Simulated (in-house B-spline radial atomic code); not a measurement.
**Ionising Cf³⁴⁺ with different functionals**

Computed with a B-spline radial code for spherical atoms: scalar-relativistic (spin-free X2C) Hamiltonian, Fermi nucleus of rms radius 5.84348 fm, spin-polarised at highest spin, spherical fractional occupations for the functionals. The ionisation energy is the difference of two self-consistent energies, [Kr] 4d10 4f14 5s2 5p2 → [Kr] 4d10 4f14 5s2 5p1, without Breit or QED terms; ε is the level of the shell that loses the electron (its least bound occupied spin orbital). There is no spin-orbit coupling in this Hamiltonian.

| method | rung | ΔSCF (eV) | -ε(5p) (eV) |
| --- | --- | --- | --- |
| AM05 | GGA | ? | ? |
| PW91 | GGA | 1189.95 | 1171.32 |
| PBE | GGA | 1189.51 | 1170.92 |
| BLYP | GGA | 1189.84 | 1171.13 |
| SCAN | meta-GGA | ? | ? |
| TPSS | meta-GGA | 1189.23 | 1170.87 |

Question: What does SCAN give?

Answer: ΔSCF 1190.44 eV, and -ε(5p) = 1171.89 eV.

Question: What does AM05 give?

Answer: ΔSCF 1189.81 eV, and -ε(5p) = 1171.26 eV.

Question: How do they compare with the NIST value?

Answer: NIST lists 1250 eV ± 60 (tabulated theory, ground level to ground level). Errors run from -60.77 to -59.56 eV; all lie within about twice that uncertainty, so the table can't rank the methods.

Time and hardware: 6 timed runs behind this took 0.32 to 0.59 s of wall time each (median 0.36 s), on one thread (processor not recorded).
